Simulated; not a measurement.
`FC(F)[O][GeH3]` + H₂ → `FC[O][GeH3]` + H–F at 500 K and 1 bar (hydrogenolysis of a C–F bond).

Computed with an electronic-structure code on PBE0-D4/def2-TZVP structures; ΔE is electronic, products minus reactants. CCSD(T)/CBS is the MP2 limit (def2-TZVPP, def2-QZVPP) plus CCSD(T) − MP2 in def2-TZVPP, frozen cores. This one scheme is used for every species. For Ge outer-core shells are correlated without core-valence functions, which leaves a few kJ/mol of doubt a bond. Scalar relativity is left out up to krypton. One conformer a species, not always the lowest.

```json
{"species": "`FC(F)[O][GeH3]`", "CCSD(T)/CBS energy (Eh)": "-2391.33860", "H − E (kJ/mol)": "176.0", "S (J/(mol·K))": "403.5"}
{"species": "H₂", "CCSD(T)/CBS energy (Eh)": "-1.17544", "H − E (kJ/mol)": "41.0", "S (J/(mol·K))": "145.5"}
{"species": "`FC[O][GeH3]`", "CCSD(T)/CBS energy (Eh)": "-2292.13314", "H − E (kJ/mol)": "192.4", "S (J/(mol·K))": "379.4"}
{"species": "H–F", "CCSD(T)/CBS energy (Eh)": "-100.39570", "H − E (kJ/mol)": "39.4", "S (J/(mol·K))": "188.7"}
```

H − E and S are ideal-gas, rigid-rotor, harmonic terms from PBE0-D4/def2-TZVP, for one conformer and one mirror image of each species. For small species the MP2-based limit differs from directly extrapolated CCSD(T) by up to some mEh (0.8 for H₂); such offsets cancel only in part. 1 Eh = 2625.50 kJ/mol, R = 8.31446 J/(mol·K).

Task: By hand: ΔE, ΔH, ΔS and ΔG.

Result: ΔE = (-2292.13314) + (-100.39570) − (-2391.33860) − (-1.17544) = -0.01480 Eh = -38.9 kJ/mol. Δ(H − E) = 192.4 + 39.4 − 176.0 − 41.0 = 14.8, so ΔH = -24.1 kJ/mol. ΔS = 379.4 + 188.7 − 403.5 − 145.5 = 19.1 J/(mol·K). ΔG = -24.1 − 500 × (19.1)/1000 = -33.7 kJ/mol.

Task: By hand: the equilibrium constant, and the temperature at which ΔG would vanish if ΔH and ΔS stayed fixed.

Result: log₁₀ K = −ΔG/(RT ln 10) = 3.5. ΔH and −TΔS have one sign here, so there is no such temperature.

TΔS isn't small against ΔH here. A doubt of 5 kJ/mol in ΔE shifts log₁₀ K by 0.5 here. Other conformers and mirror images would add mixing entropy, several J/(mol·K) or more a flexible species. Modes under 60 cm⁻¹, often nearly free rotors, make the harmonic entropy too high. These are equilibria of isolated gas molecules and say nothing of rates. Largest T1 diagnostic: 0.012 (customary marks: 0.02 for closed shells, 0.045 for open ones).

Wall times of runs on species here (2 to 9 atoms): CCSD(T)/def2-QZVPP single point (2 runs), 0.15 to 0.75 s each on 2 threads; PBE0-D4/def2-TZVPP single point (4 runs), 0.05 to 2.7 s each on 2 to 4 threads; PBE0-D4/def2-TZVP relaxation (4 runs), 0.15 to 34 s each on 2 to 4 threads; MP2/def2-QZVPP single point (2 runs), 13 to 20 s each on 4 threads; CCSD(T)/def2-TZVPP single point (4 runs), 0.1 s to 3.3 min each on 2 to 4 threads; PBE0-D4/def2-TZVP vibrational analysis (4 runs), 0.15 s to 1.9 min each on 2 to 4 threads. They ran on AMD EPYC 7B13 or Arm Neoverse V2 (where recorded). Some hosts were shared with other jobs. The program was a development build.
